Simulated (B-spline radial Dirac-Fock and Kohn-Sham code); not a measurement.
# How the binding energies of Ac⁸⁵⁺ add up

System: the Ac⁸⁵⁺ ion in the configuration [He] 2s2; nuclear rms radius 5.6697 fm (A = 227).

Calculated with a radial finite-basis atomic code, using Dirac-Fock energy differences between relaxed states, corrected for Breit and QED terms. Electron correlation is not included. Energies are counted from the vacuum level.

All terms are in eV, carry their sign (relaxation lowers the binding energy) and add up to the binding energy; ⟨r⟩ is the mean radius of the orbital in the initial state.

```tsv
subshell	−ε (Koopmans)	relaxation	Gaunt	retardation	QED	binding energy	⟨r⟩ (bohr)
K (1s)	119287.3	-6.97	-327.20	3.68	-230.89	118726.0	0.014
L1 (2s)	29932.4	-0.42	-41.27	3.71	-40.80	29853.6	0.057
```

For the deepest level, K (1s), the Breit terms make up -0.272 % of the binding energy, QED -0.194 % and orbital relaxation -0.006 %.

Going to the tabulated ground configuration of the next ion removes an electron from L1 (2s), computed at 29853.6 eV. NIST lists 29850 ± 220 eV as the ionisation energy of this species (theoretical), -3.64 eV from the computed value, within the stated uncertainty.
